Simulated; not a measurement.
Values are calculated unless marked as measured or tabulated.
The mendelevium ion Md2+, 99 electrons, occupied as [Rn] 5f13.

Level of theory: scalar-relativistic Kohn-Sham, r2SCAN, spin-polarised, spherical densities, finite nucleus; open shells are filled with parallel spins first (spin-orbit coupling, left out, can overturn this in heavy ions); meta-GGA in the generalised Kohn-Sham scheme; Fermi nuclear charge, rms radius 5.89 fm (estimated from 0.836 A^(1/3) + 0.57 fm) (a radial shooting solver on a logarithmic mesh with Libxc functionals).

Energy parts (hartree):
| part | energy |
|---|---|
| total | -35612.0112 |
| kinetic | 43759.0246 |
| electron-nucleus | -91842.5241 |
| Hartree | 13032.2085 |
| exchange-correlation | -560.7202 |

Orbitals (lengths in bohr, moments of r in powers of bohr):
orbital  occ.  eigenvalue (hartree)      <r^2>       <r^4>
1s up       1             -5379.324  0.0001988   1.171e-07
1s down     1             -5379.324  0.0001988   1.171e-07
2s up       1             -1045.641   0.002930  0.00001525
2s down     1             -1045.641   0.002930  0.00001525
2p up       3             -836.4804   0.002775  0.00001548
2p down     3             -836.4803   0.002774  0.00001548
3s up       1             -272.5948    0.01881   0.0005355
3s down     1             -272.5868    0.01880   0.0005355
3p up       3             -215.5886    0.02104   0.0006938
3p down     3             -215.5801    0.02104   0.0006938
3d up       5             -172.9994    0.01771   0.0005453
3d down     5             -172.9929    0.01771   0.0005453
4s up       1             -73.72608    0.08509     0.01032
4s down     1             -73.72252    0.08510     0.01032
4p up       3             -55.13290     0.1021     0.01511
4p down     3             -55.13088     0.1021     0.01511
4d up       5             -38.81971     0.1104     0.01857
4d down     5             -38.81698     0.1104     0.01857
4f up       7             -22.45547     0.1041     0.01871
4f down     7             -22.44908     0.1041     0.01870
5s up       1             -17.41843     0.3481      0.1689
5s down     1             -17.39805     0.3478      0.1686
5p up       3             -11.48263     0.4501      0.2878
5p down     3             -11.45464     0.4496      0.2872
5d up       5              -5.86437     0.6056      0.5522
5d down     5              -5.83180     0.6054      0.5522
5f up       7              -0.76019      1.409       4.416
5f down     6              -0.73104      1.434       4.650
6s up       1              -2.87815      1.700       4.185
6s down     1              -2.85447      1.709       4.232
6p up       3              -1.51273      2.760       11.51
6p down     3              -1.49845      2.780       11.69

The highest occupied level is 5f down at -19.893 eV. Summed over all electrons, <r^2> = 51.65 bohr^2, which gives a Langevin (diamagnetic) susceptibility term of -40.9 x 10^-6 cm^3/mol. The spin density at the nucleus is -1.94 e/bohr^3 (1s 0.01, 2s -0.54, 3s -9.57, 4s 12.23, 5s -31.94, 6s 27.86). The density falls to 0.001 e/bohr^3 at r = 3.44 bohr. Spin moment in Bohr magnetons: 1.

Time and hardware: the calculation behind this needed 0.31 s on one thread (processor not recorded).
